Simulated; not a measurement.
`CC#CCC` and `CC#[C][GeH3]` differ in one atom or group.

PBE0-D4/def2-TZVP geometries, multiplicity 1.

Scalar relativity is left out up to krypton.

| property | `CC#CCC` |
| --- | --- |
| HOMO–LUMO gap (B3LYP/def2-TZVPP) / eV | 7.68 |
| HOMO energy (B3LYP/def2-TZVPP) / eV | -6.87 |
| HOMO–LUMO gap (PBE0/def2-TZVPP) / eV | 8.23 |
| HOMO–LUMO gap (ωB97M-V/def2-TZVPP) / eV | 11.94 |
| HOMO energy (PBE/def2-TZVPP) / eV | -5.88 |
| LUMO energy (PBE0/def2-TZVPP) / eV | 1.14 |

Question: Give the same properties after the change, and the shifts. (Best estimate.)

Answer: The calculation gave: 
```
                               property  `CC#[C][GeH3]`  shift
  HOMO–LUMO gap (B3LYP/def2-TZVPP) / eV            7.67  -0.01
    HOMO energy (B3LYP/def2-TZVPP) / eV           -7.35  -0.48
   HOMO–LUMO gap (PBE0/def2-TZVPP) / eV            8.12  -0.11
HOMO–LUMO gap (ωB97M-V/def2-TZVPP) / eV           12.32   0.38
      HOMO energy (PBE/def2-TZVPP) / eV           -6.39  -0.51
     LUMO energy (PBE0/def2-TZVPP) / eV            0.53  -0.61
```

With PBE0 the HOMO falls by 0.51 eV and the LUMO falls by 0.61 eV, so the gap narrows by about 0.10 eV. PBE moves the HOMO by -0.51 eV and ωB97M-V by -0.48 eV.

B3LYP here is the variant with VWN-RPA as its local correlation; programs differ in this.

Positive LUMOs are unbound, so they and the gaps depend on the basis.

Wall-clock times of runs on species here (10 to 13 atoms): PBE0-D4/def2-TZVPP single point (2 runs), 1.8 to 2.1 s each; B97M-V/def2-TZVPP single point, 5.5 s; wB97M-V/def2-TZVPP single point (2 runs), 7 s each; PBE0-D4/def2-TZVP relaxation (2 runs), 9.5 to 17 s each; PBE0-D4/def2-TZVP vibrational analysis, 2.7 min. They ran on 4 threads of Arm Neoverse V2 or Intel Xeon Platinum 8488C. The hosts were shared, and the program was a development build.
